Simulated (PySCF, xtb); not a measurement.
Si(H)(OMe)(OEt)(NMe2) (C5H15NO2Si), SMILES CCO[SiH](OC)N(C)C. One conformer was computed; it need not be the lowest.

Harmonic wavenumbers (cm⁻¹) from xtb with GFN2-xTB at its own minimum, in rising order: 22, 33, 65, 85, 96, 101, 126, 156, 184, 199, 225, 240, 289, 307, 331, 395, 402, 658, 715, 738, 798, 799, 828, 999, 1044, 1059, 1093, 1095, 1127, 1129, 1131, 1146, 1148, 1160, 1213, 1261, 1320, 1342, 1399, 1406, 1414, 1424, 1476, 1477, 1478, 1485, 1485, 1495, 1496, 1500, 1511, 2234, 2889, 2892, 2893, 2922, 2922, 2936, 2946, 2971, 2982, 3042, 3044, 3046, 3047, 3048.

Problem. What does r2SCAN-D4/def2-SVP (PySCF) give at its own minimum? (The exact figures need the calculation; the answer reports its results.)

Solution. 16, 33, 60, 71, 87, 101, 111, 187, 196, 226, 241, 276, 315, 324, 363, 398, 441, 663, 765, 769, 807, 847, 882, 972, 1024, 1086, 1111, 1113, 1136, 1149, 1165, 1172, 1175, 1207, 1240, 1300, 1326, 1368, 1409, 1422, 1448, 1451, 1452, 1456, 1465, 1472, 1476, 1478, 1480, 1499, 1508, 2225, 2962, 2970, 2978, 2992, 3023, 3026, 3034, 3038, 3079, 3117, 3118, 3119, 3141, 3142. Paired by order, the mean absolute difference is 34 cm⁻¹ and the zero-point energies are 125.7 and 128.2 kcal/mol.
